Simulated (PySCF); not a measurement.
A GIAO shielding run with PySCF 2.14.0 with density-fitted response routines (density fitting, non-relativistic, gas phase) on `O=C[C@@H]1C[SiH2][C@H](C2CC2)C1`, C$_{8}$H$_{14}$OSi:

```
$ OMP_NUM_THREADS=1 python probes_run.py task.json out

{"job": {"kind": "nmr", "xc": "PBE0", "basis": "pcSseg-1"}, "charge": 0, "multiplicity": 1}
O      3.883442     0.659056    -1.248531
C      3.031257     1.136891    -0.554002
C      1.964585     0.380982     0.184491
C      2.089837    -1.137578     0.039854
Si     0.340438    -1.819327     0.356750
C     -0.471479    -0.082430     0.338685
C     -1.805243     0.005425    -0.356763
C     -2.768117     1.102070    -0.009076
C     -3.061938    -0.311802     0.394132
C      0.581268     0.806940    -0.334062
H      2.954653     2.237332    -0.423676
H      2.029781     0.666285     1.241372
H      2.430521    -1.364579    -0.971252
H      2.851059    -1.524689     0.714350
H      0.193998    -2.482737     1.654813
H     -0.147864    -2.676566    -0.723567
H     -0.603728     0.267698     1.367687
H     -1.773120    -0.298938    -1.396654
H     -2.484403     1.800528     0.763881
H     -3.359427     1.546259    -0.795260
H     -3.853222    -0.837597    -0.117641
H     -2.975882    -0.571198     1.438495
H      0.395376     1.865664    -0.141162
H      0.546471     0.652073    -1.415307
```

Hardware: 1 thread of an Arm Neoverse V2, shared host. The job also computes population analyses, field gradients, ring-centre shieldings.

Question: How large is the calculation?

Answer: 84 electrons, 247 basis functions and 1298 auxiliary functions.

Question: How long does it take, and how much memory does it need?

Answer: 71 s of wall time, with 14 SCF cycles and 5 response iterations; peak memory 1.2 GiB. Times on a shared host scatter by some tens of per cent.
